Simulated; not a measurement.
Results of a calculation; reference values are marked as such.
Task: The mean radii <r> (bohr) of the occupied orbitals of an atom or ion are listed with their occupations. Level of theory: scalar-relativistic Kohn-Sham, PBE, spin-polarised, spherical densities, point nucleus (a radial shooting solver on a logarithmic mesh with Libxc functionals).

| orbital | occ. | <r> |
|---|---|---|
| 1s down | 1 | 0.009353 |
| 1s up | 1 | 0.009353 |
| 2s up | 1 | 0.03941 |
| 2s down | 1 | 0.03941 |
| 2p up | 3 | 0.04058 |
| 2p down | 3 | 0.04058 |
| 3s up | 1 | 0.1031 |
| 3s down | 1 | 0.1031 |
| 3p up | 3 | 0.1139 |
| 3p down | 3 | 0.1138 |
| 3d up | 5 | 0.1052 |
| 3d down | 5 | 0.1051 |
| 4s up | 1 | 0.2152 |
| 4s down | 1 | 0.2154 |
| 4p up | 3 | 0.2411 |
| 4p down | 3 | 0.2414 |
| 4d up | 5 | 0.2448 |
| 4d down | 5 | 0.2451 |
| 4f up | 7 | 0.2262 |
| 4f down | 2 | 0.2266 |

Name the element and its charge. Open shells, if any, are filled with parallel spins first.

Result: Z = 114, flerovium, charge +59: Fl59+ in [Kr] 4d10 4f9. The 1s radius gives Z: for a bare nucleus <r> = (2 gamma + 1)/(2Z) with gamma = sqrt(1 - (Z/c)^2), 0.009254 bohr for Z = 114, and screening makes it slightly larger (0.009353 here). The occupations add up to 55, and the charge is Z minus that.

Cost: the run behind this took 0.28 s (wall time) on one thread (processor not recorded).
